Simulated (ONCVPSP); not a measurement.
## No ONCV: all-electron and pseudo phase curves

nobelium (No), optimised norm-conserving Vanderbilt (ONCV), made with ONCVPSP 4.0.1 (PBE, scalar-relativistic). Core [Xe] 4f14 5d10, reference 5f14 6s2 6p6 (charge +2). Waves: 6s: rc 1.80 bohr, ncon 4, nbas 8, qcut 5.1 1/bohr, 3 projectors, debl 1.5 Ha; 6p: rc 2.45 bohr, ncon 3, nbas 7, qcut 6.5 1/bohr, 2 projectors, debl 3.9 Ha; d scattering state at 0.04 Ha: rc 1.95 bohr, ncon 4, nbas 7, qcut 4.6 1/bohr, 2 projectors, debl 0.7 Ha; 5f: rc 1.15 bohr, ncon 4, nbas 9, qcut 17.2 1/bohr, 2 projectors, debl 3.3 Ha. Local part: polynomial inside 1.15 bohr (lpopt 4, dvloc0 3 Ha). Core correction: Teter function fitted to the true core (icmod 2), fcfact 0.55.

In the s channel the program set the typed energies aside and used -2.913, 0.250, 1.750 Ha. In the d channel the program set the typed energies aside and used 0.050, 0.750 Ha.

The phase is arctan(r·R′/R) of the radial function R(r), unwrapped; energies in Ha, scanned from -4 to 5 Ha. A pole is an energy at which the radial function vanishes at the test radius. The pseudo phase is shifted by a multiple of π to meet the all-electron one at the reference energy, and phase errors are pseudo minus all-electron; the curves can meet again beyond the range given. Levels narrower than the energy grid can be missing from the lists of poles.

| channel | radius (bohr) | reference energy (Ha) | poles, all-electron | poles, pseudo | unbroken range about the reference energy with phases within 0.05 rad | phase error 1 Ha above the reference energy (rad) |
| --- | --- | --- | --- | --- | --- | --- |
| s | 1.83 | -2.91 | -2.41 | -2.41 | the whole range | +0.000 |
| p | 2.49 | -1.50 | -1.29, 2.90 | -1.29, 2.89 | below 4.5 | -0.002 |
| d | 1.98 | 0.05 | 1.58 | 1.58 | below 3.8 | -0.000 |
| f | 1.17 | -0.77 | 1.45 | 1.45 | the whole range | +0.000 |

Phases in the p channel:

| E (Ha) | all-electron | pseudo |
| --- | --- | --- |
| -3.98 | 1.370 | 1.370 |
| -3.74 | 1.359 | 1.359 |
| -3.50 | 1.345 | 1.345 |
| -3.26 | 1.328 | 1.328 |
| -3.02 | 1.306 | 1.306 |
| -2.78 | 1.278 | 1.277 |
| -2.54 | 1.235 | 1.235 |
| -2.30 | 1.165 | 1.165 |
| -2.06 | 1.016 | 1.015 |
| -1.82 | 0.465 | 0.463 |
| -1.58 | -1.098 | -1.098 |
| -1.34 | -1.530 | -1.530 |
| -1.10 | -1.677 | -1.677 |
| -0.86 | -1.772 | -1.772 |
| -0.62 | -1.862 | -1.863 |
| -0.38 | -1.975 | -1.978 |
| -0.14 | -2.150 | -2.157 |
| 0.10 | -2.485 | -2.498 |
| 0.34 | -3.133 | -3.156 |
| 0.58 | -3.818 | -3.833 |
| 0.82 | -4.182 | -4.188 |
| 1.06 | -4.363 | -4.366 |
| 1.30 | -4.468 | -4.469 |
| 1.54 | -4.536 | -4.536 |
| 1.78 | -4.584 | -4.584 |
| 2.02 | -4.621 | -4.621 |
| 2.26 | -4.651 | -4.651 |
| 2.50 | -4.676 | -4.676 |
| 2.74 | -4.699 | -4.699 |
| 2.98 | -4.720 | -4.720 |
| 3.22 | -4.740 | -4.741 |
| 3.46 | -4.761 | -4.763 |
| 3.70 | -4.782 | -4.787 |
| 3.94 | -4.807 | -4.815 |
| 4.18 | -4.836 | -4.852 |
| 4.42 | -4.873 | -4.908 |
| 4.66 | -4.924 | -5.012 |
| 4.90 | -5.003 | -5.307 |

Cost: the ONCVPSP run behind this took 7.3 s (wall time) on one thread (processor not recorded).
